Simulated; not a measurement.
Reactions of C$_{2}$H$_{7}$BS, SMILES `CB(C)S`.

Gas-phase electronic energies from the program, PBE0-D4/def2-TZVP geometries. CCSD(T)/CBS adds triple-zeta CCSD(T) − MP2 to the extrapolated MP2 energy (def2 sets, frozen cores). This one scheme is used for every species. Functionals use def2-TZVPP. No spin–orbit coupling; open shells (•) take unrestricted orbitals. Elements past krypton have def2 core potentials. For Ga, Sn outer-core shells are correlated without core-valence functions, which leaves a few kJ/mol of doubt a bond. Scalar relativity is left out up to krypton. Each species was taken in one conformer, which may not be the lowest.

```csv
reaction,PBE0-D4 (eV),HF/CBS(def2) (eV),r2SCAN-D4 (eV)
`CB(C)S` + `COC([SiH3])=S` → `COB(C)S` + `CC([SiH3])=S`,-1.11,-1.37,-1.08
`CB(C)S` + `O[SiH2][SiH](O)F` → `CO[SiH2][SiH](O)F` + `CBS`,1.06,0.83,1.08
`CB(C)S` + H₂ → `CBC` + H₂S,0.81,0.45,0.84
`CB(C)S` + `[GaH2][SnH3]` → `[CH3][SnH2][GaH2]` + `CBS`,0.28,0.25,0.28
`CB(C)S` + `[AlH2][NH][AlH2]` → `C[N]([AlH2])[AlH2]` + `CBS`,1.05,1.06,1.09
`CB(C)S` + `[CH3]`• → `[CH2]B(C)S`• + CH₄,-0.44,-0.37,-0.43
`CB(C)S` + `C[SiH](N)N` → `CN[SiH](C)N` + `CBS`,0.87,0.81,0.91
`CB(C)S` + `F[C](F)F`• → `[CH2]B(C)S`• + `FC(F)F`,-0.39,-0.52,-0.39
`CB(C)S` + H–F → `CB(C)F` + H₂S,-0.59,-0.94,-0.67
```

Question: Give the CCSD(T)/CBS values in the same order. (Estimate.)

Answer: Computed: -1.26, 1.06, 0.78, 0.19, 1.07, -0.41, 0.89, -0.48, -0.60 eV.

Largest T1 diagnostic: 0.017, for `COC([SiH3])=S`.

Wall times of runs on species here (2 to 15 atoms): PBE0-D4/def2-TZVPP single point (23 runs), 0.05 to 7 s each on 2 to 4 threads, plus one NVIDIA H100 GPU for one of the runs; PBE0-D4/def2-TZVP vibrational analysis (21 runs), 0.15 s to 4.2 min each on 2 to 4 threads. They ran on various AMD EPYC, Arm Neoverse and Intel Xeon processors (where recorded). Some hosts and some GPUs were shared, so the times are rough. The program was a development build.
